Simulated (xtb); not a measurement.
BrPb, doublet, geometry from GFN2-xTB (such geometries of metal compounds can be far from the true shape) (the spin is typed, not shown lowest).

Here is a job for xtb.
```
$ xtb coord --gfn 1 --uhf 1 --json

# file coord
$coord
     -0.0000000000      -0.0000000000      -1.4851307914  pb
      0.0000000000       0.0000000000       3.4794492886  br
$end
```

Task: What does this run give for the total energy, partial charges in atom order, dipole moment?

Result: 
The total energy comes out as -5.4918 Eh and the partial charges in atom order comes out as Pb1 0.27, Br2 -0.27. The dipole moment is 4.53 D.
